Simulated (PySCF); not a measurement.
Vertical excitations of a molecule C2H4GeN2 from TDA-PBE/def2-SVPD (PySCF), as energy in eV (oscillator strength): 3.32 (0.000), 5.13 (0.000), 5.39 (0.007), 5.41 (0.139), 5.55 (0.000), 5.89 (0.016), 6.02 (0.023), 6.38 (0.263), 6.61 (0.062), 6.74 (0.001). Lowest triplet (TDA): 2.79 eV. Geometry: PBE0-D3(BJ)/def2-SVP. Other conformers were not sampled.

Task: Which structure fits?
A. [CH]1=NC=[N][GeH2]1
B. N#C/C=[N]\[GeH3]
C. C1=[N][GeH2][N]=C1
D. N#C/N=[CH]\[GeH3]

Result: D, N#C/N=[CH]\[GeH3]
